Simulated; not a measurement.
Computed with an electronic-structure code on PBE0-D4/def2-TZVP structures; ΔE is electronic, products minus reactants. CBS: MP2 limit from def2 TZ/QZ plus the TZ coupled-cluster correction, frozen cores. Functionals use def2-TZVPP.

Consider the isomerisation: `[SiH3]B1C[SiH]1[SiH3]` → `[SiH3]C1B[SiH2][SiH2]1`.

`[SiH3]B1C[SiH]1[SiH3]`:

```xyz
14

Si    1.867    1.341   -1.804
B     0.843    0.410   -0.379
C     0.438    0.687    1.027
Si   -0.957   -0.215   -0.150
Si   -1.747   -1.965    1.156
H     2.666    2.501   -1.317
H     2.810    0.360   -2.414
H     0.957    1.819   -2.882
H     0.567    1.661    1.497
H     0.299   -0.093    1.780
H    -2.033    0.551   -0.841
H    -2.826   -1.523    2.080
H    -0.605   -2.486    1.955
H    -2.281   -3.050    0.292
```

`[SiH3]C1B[SiH2][SiH2]1`:

```xyz
14

Si   -0.259   -0.984   -1.706
C     0.469   -0.965    0.011
B    -0.401   -0.606    1.238
Si   -1.089    1.230    1.242
Si    1.105    0.822    0.356
H    -1.115    0.217   -1.896
H    -1.094   -2.198   -1.912
H     0.813   -0.967   -2.738
H     1.186   -1.774    0.158
H    -0.103   -1.030    2.322
H    -1.828    1.878    0.131
H    -1.295    1.930    2.532
H     1.280    1.556   -0.924
H     2.330    0.890    1.185
```

(1) Is it downhill or uphill in electronic energy at CCSD(T)/CBS, and by how much? (Best estimate.)

(2) What do these levels give: PBE-D4, B2PLYP, PBE, r2SCAN, PBE0, MP2/def2-TZVPP, SCS-MP2/def2-TZVPP, CCSD(T)/def2-TZVPP, HF/def2-QZVPP, SCS-MP2/def2-QZVPP, HF/CBS(def2), CCSD/CBS(def2)? (Estimate.)

Largest T1 diagnostic among the species: 0.015.

Answers

(1) The program gave: Downhill: ΔE = -105.8 kJ/mol.

(2) Computed: PBE-D4 -96.5, B2PLYP -95.7, PBE -89.5, r2SCAN -101.7, PBE0 -99.7, MP2/def2-TZVPP -113.4, SCS-MP2/def2-TZVPP -106.6, CCSD(T)/def2-TZVPP -103.3, HF/def2-QZVPP -94.6, SCS-MP2/def2-QZVPP -108.0, HF/CBS(def2) -94.7, CCSD/CBS(def2) -105.4 kJ/mol.

In def2-TZVPP, CCSD(T) changes the Hartree–Fock value by −9.3 kJ/mol (the triples alone add −0.3 kJ/mol) and MP2 changes it by −19.4 kJ/mol. The D4 term adds −11.8 kJ/mol with B3LYP and −5.9 kJ/mol with PBE0; it sums over pairs of atoms, weighted by their polarisabilities, and B3LYP, whose exchange is more repulsive, gets the larger term. From PBE to PBE0 (25 % exact exchange), in def2-TZVPP and without D4, ΔE moves by −10.3 kJ/mol.

B3LYP here is the variant with VWN-RPA as its local correlation; programs differ in this.

Wall times of runs on species here (14 atoms): PBE-D4/def2-TZVPP single point (2 runs), 3.2 to 4.5 s each; PBE0-D4/def2-TZVPP single point (2 runs), 4.1 to 6 s each; MP2/def2-QZVPP single point (2 runs), 30 to 43 s each; PBE0-D4/def2-TZVP relaxation (2 runs), 47 to 57 s each; CCSD(T)/def2-TZVPP single point (2 runs), 13 to 18 min each. They ran on 4 threads of Arm Neoverse V1 or Arm Neoverse V2. The hosts were shared, so the times are rough. The program was a development build.
